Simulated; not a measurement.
Isolated molecules relaxed with PBE0-D4/def2-TZVP; ΔE leaves out vibrations. CCSD(T)/CBS adds triple-zeta CCSD(T) − MP2 to the extrapolated MP2 energy (def2 sets, frozen cores). DFT in def2-TZVPP. B3LYP here is the variant with VWN-RPA as its local correlation; programs differ in this. One conformer a species, not always the lowest.

Reaction (substitution at a C–O bond): `OC(F)O[SiH2]F` + `O[SiH2]O` → `O[SiH2]OC(O)F` + `O[SiH2]F`

`OC(F)O[SiH2]F`:

Cartesian coordinates in Å:
```
O -0.231 -0.990 -2.064
C 0.277 -0.743 -0.836
F 1.479 -0.069 -0.935
O -0.582 0.041 -0.099
Si -0.276 0.787 1.333
F 0.167 -0.306 2.405
H -0.574 -0.162 -2.423
H 0.487 -1.699 -0.351
H 0.819 1.770 1.228
H -1.566 1.371 1.742
```

`O[SiH2]O`:

```xyz
7

O     1.034    0.080    1.014
Si   -0.103    0.401   -0.126
O    -0.811   -0.946   -0.742
H     0.741   -0.311    1.838
H    -1.236    1.169    0.439
H     0.639    1.149   -1.167
H    -0.264   -1.542   -1.257
```

`O[SiH2]OC(O)F`:

```xyz
11

O    -1.647   -1.421   -0.189
Si   -0.038   -1.349   -0.468
O     0.495    0.214   -0.665
C     0.122    1.267    0.121
O     1.088    2.209    0.188
F    -0.151    0.766    1.399
H    -1.947   -1.216    0.698
H     0.218   -1.991   -1.769
H     0.722   -1.982    0.636
H    -0.801    1.742   -0.218
H     1.939    1.761    0.267
```

`O[SiH2]F`:

Z-matrix (Å, degrees):
```
Si
F 1 1.596
O 1 1.630 2 111.0
H 1 1.482 2 106.0 3 121.4
H 1 1.474 2 108.2 3 -116.3
H 3 0.958 1 119.1 2 71.8
```

```tsv
level	ΔE (kJ/mol)
r2SCAN-D4	-5.3
B3LYP-D4	-4.1
ωB97X-V	-4.7
ωB97M-V	-5.0
B3LYP	-2.9
CCSD/def2-TZVPP	-3.9
HF/def2-QZVPP	-2.1
SCS-MP2/def2-QZVPP	-3.8
```

Q: What does CCSD(T)/CBS give? (Estimate.)

A: the program gave: -4.3 kJ/mol. The listed levels differ from it by -1.0, 0.2, -0.4, -0.7, 1.4, 0.4, 2.2, 0.5 kJ/mol.

Largest T1 diagnostic among the species: 0.012.

CCSD(T)/CBS has its own doubt, a few kJ/mol and more with outer-core shells, so smaller differences from it don't rank the levels.

Wall times of runs on species here (6 to 11 atoms): PBE0-D4/def2-TZVPP single point (4 runs), 0.9 to 3.6 s each; r2SCAN-D4/def2-TZVPP single point (4 runs), 1.9 to 6 s each; wB97X-V/def2-TZVPP single point (4 runs), 2.7 to 9 s each; wB97M-V/def2-TZVPP single point (4 runs), 3.8 to 13 s each; PBE0-D4/def2-TZVP relaxation (4 runs), 6 to 54 s each; CCSD(T)/def2-TZVPP single point (4 runs), 11 s to 5.9 min each. They ran on 2 to 4 threads of Arm Neoverse V1 or Intel Xeon Platinum 8488C (where recorded). Some hosts were shared, so the times are rough. The program was a development build.
